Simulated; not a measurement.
Ideal-gas functions of H5NO2Si (`N[SiH](O)O`) at 298.15 K and 1 bar, from a frequency run at PBE0-D4/def2-TZVP.

Molar mass 79.13 g/mol, point group Cs (symmetry number 1), electronic degeneracy 1, moments of inertia 72.835, 79.413, 130.858 u Å². Harmonic wavenumbers (cm⁻¹, unscaled): 183, 253, 270, 366, 376, 392, 464, 761, 779, 806, 817, 903, 904, 921, 986, 1584, 2274, 3599, 3691, 3916, 3918.

Use S(trans) = R[1.5 ln M + 2.5 ln T − 1.1517]; rotational temperatures θ = 24.2544 K / I; S(rot) = R[ln(√π/σ · √(T³/θAθBθC)) + 1.5]; for each mode x = 1.438777 ν̃/T, S = R[x/(eˣ − 1) − ln(1 − e⁻ˣ)] and H = RT x/(eˣ − 1); 1 cm⁻¹ = 0.0119627 kJ/mol; R = 8.31446 J/(mol·K).

By hand: the entropy, in J/(mol·K).

Translation 163.4. Rotation: θ = 0.333, 0.3054, 0.1853 K, giving 104.8. Vibration, mode by mode: 9.61, 7.15, 6.68, 4.59, 4.42, 4.15, 3.16, 1.01, 0.94, 0.85, 0.81, 0.58, 0.58, 0.54, 0.41, 0.03, 0.00, 0.00, 0.00, 0.00, 0.00, in all 45.5. Electronic 0.0. Sum 313.7 J/(mol·K).

By hand: H − E and G − E in kJ/mol, counted from the electronic energy.

Zero-point energy ½ × 28163 × 0.0119627 = 168.5; thermal vibration 8.7; translation, rotation and pV give 4 RT = 9.9. H − E = 187.1 kJ/mol, and G − E = 187.1 − 298.15 × 313.7/1000 = 93.6 kJ/mol.

Vibration gives 15 % of the entropy. The sum counts one conformer and one mirror image; others add a mixing term.

Wall-clock times of runs on this molecule (9 atoms): PBE0-D4/def2-TZVP relaxation, 19 s; PBE0-D4/def2-TZVP vibrational analysis, 1.7 min. They ran on 2 threads of AMD EPYC 7R13. The hosts were shared with other jobs. The program was a development build.
